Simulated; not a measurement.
Kinetic energies: the exact non-interacting value of the Kohn-Sham orbitals and orbital-free approximations, as 100 (|E| - |E exact|)/|E exact|, negative where the magnitude is too small. Species: Rg [Rn] 5f14 6d10 7s1; S+ [Ne] 3s2 3p3; Sb49+ [He]. All-electron calculation, non-relativistic Kohn-Sham, LDA (Slater exchange, Perdew-Wang correlation), spin-polarised, spherical densities, point nucleus. Program: a radial shooting solver on a logarithmic mesh with Libxc functionals. Every spin shell is full or empty, so the densities are truly spherical. Functionals are evaluated on that one density, not self-consistently.

exact (hartree): Rg 40060.0; S+ 395.558; Sb49+ 2564.80
Thomas-Fermi: Rg -4.14; S+ -7.27; Sb49+ -8.29
TF + vW: Rg +27.53; S+ +53.40; Sb49+ +91.71
TF + vW/9: Rg -0.62; S+ -0.53; Sb49+ +2.82
TF + vW/5: Rg +2.19; S+ +4.86; Sb49+ +11.71
LC94: Rg +0.04; S+ +0.16; Sb49+ +2.31
APBEK: Rg +0.05; S+ +0.29; Sb49+ +2.15
revAPBEK: Rg +0.17; S+ +0.65; Sb49+ +3.04
Perdew 92: Rg -0.62; S+ -0.52; Sb49+ +2.85
Thakkar: Rg -0.86; S+ -0.05; Sb49+ +2.50
Pearson: Rg -0.74; S+ -1.55; Sb49+ -2.27
LKT: Rg +14.07; S+ +30.56; Sb49+ +62.70
PG1: Rg +10.93; S+ +24.74; Sb49+ +55.39
DePristo-Kress: Rg -0.20; S+ +0.06; Sb49+ +3.02
Ernzerhof: Rg -0.45; S+ +0.09; Sb49+ +6.78

Time and hardware: 3 timed runs behind this took 0.07 to 0.4 s of wall time each, on one thread (processor not recorded).
